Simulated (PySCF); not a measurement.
Species: Ga(NH3)Me3, C₃H₁₂GaN.
Cartesian coordinates in Å at the PBE0-D3(BJ)/def2-SVP level; atoms count from 1:
```
atom  x, y, z in Å
Ga1    0.0032    0.0013   -0.3265
N2    -0.0029   -0.0228    1.8521
H3    -0.9527    0.0608    2.2137
H4     0.5421    0.7510    2.2317
H5     0.3924   -0.8883    2.2186
C6     1.9764    0.0207   -0.6153
H7     2.2056   -0.0359   -1.6925
H8     2.4789   -0.8395   -0.1413
H9     2.4504    0.9418   -0.2370
C10   -0.9949    1.7046   -0.6057
H11   -1.0267    1.9578   -1.6785
H12   -0.5213    2.5589   -0.0932
H13   -2.0419    1.6408   -0.2649
C14   -0.9803   -1.7044   -0.6413
H15   -1.9699   -1.7082   -0.1537
H16   -0.4248   -2.5885   -0.2868
H17   -1.1621   -1.8507   -1.7190
```

Method: PySCF 2.14.0, PBE0-D3(BJ)/def2-SVP geometry optimisation, gas phase.

Problem. Which atoms are bound to Ga1, and at what distances?

Solution. 4 atoms: C10 1.994 Å, C14 1.994 Å, C6 1.994 Å, N2 2.179 Å. The nearest atom not counted as bound is H11, at 2.59 Å (others tie with it).

Problem. List the angles at Ga1.

Solution. 
| angle | degrees | distance of the outer atoms (Å) |
| --- | --- | --- |
| C6–Ga1–C14 | 118.3 | 3.42 |
| C6–Ga1–C10 | 117.8 | 3.42 |
| C10–Ga1–C14 | 117.5 | 3.41 |
| N2–Ga1–C10 | 98.5 | 3.16 |
| N2–Ga1–C6 | 98.5 | 3.16 |
| N2–Ga1–C14 | 98.5 | 3.16 |

Problem. What is the shape at Ga1?

Solution. Distorted tetrahedral: angles from 98.5° to 118.3°; τ4 = (360° − α − β)/141° = 0.88 with α and β the two widest (0 for a square, 1 for a tetrahedron).

Problem. What are the other bond lengths?

Solution. N2–H3, N2–H4, N2–H5 1.020 Å; C6–H7 and 8 like bonds 1.103 Å.

Point group: near C3v, missed by 0.19 Å at most; the miss may be what the optimiser left on a soft mode (C3 holds within 0.08 Å). Charge 0, singlet. Whether it is a minimum is left open (no frequencies).

Time: 66 s; peak memory 0.64 GiB. Hardware: one thread of an Arm Neoverse V1, on a shared host. These figures are those of the optimisation.
